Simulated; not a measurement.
Species: GeHSF, charge 0, singlet. GeHSF (SMILES [F][Ge][SH]).
B3LYP-D3(BJ)/def2-TZVP minimum from the program:
```
Ge
F 1 1.7710
S 1 2.2585 2 95.20
H 3 1.3458 1 92.69 2 180.00
```
Charge 0, spin multiplicity 1.

Wanted: atomisation energy (electronic, to ground-state atoms), in kcal/mol. Open shells are spin-unrestricted; no spin-orbit coupling. Cores are frozen in correlated methods (noble-gas shells, and filled d and f shells in the p block). No relativity. CBS(X,Y): correlation extrapolated as X^-3, Hartree-Fock from the larger set. A bracket is a step between two methods taken in the basis named. Double hybrids freeze cores in their MP2 part. For partners of very few electrons the exact lower level stands in for a higher one.

CCSD(T)/CBS(def2-TZVPP,def2-QZVPP) + [CCSDT(Q) - CCSD(T)]/def2-TZVPP gives 295.5 kcal/mol.

Problem. How far off this value is PBE/def2-TZVPD, in which direction, and how far these levels: r2SCAN/def2-TZVPD, PBE0/def2-TZVPD, wB97M-V/def2-TZVPD, B2PLYP/def2-TZVPD, CCSD(T)/CBS(def2-TZVPP,def2-QZVPP)?

Solution. PBE gives 302.8 kcal/mol, 7.3 kcal/mol above it. Differences of the others: r2SCAN/def2-TZVPD 1.2; PBE0/def2-TZVPD -5.6; wB97M-V/def2-TZVPD -0.3; B2PLYP/def2-TZVPD -5.4; CCSD(T)/CBS(def2-TZVPP,def2-QZVPP) -0.4 kcal/mol.
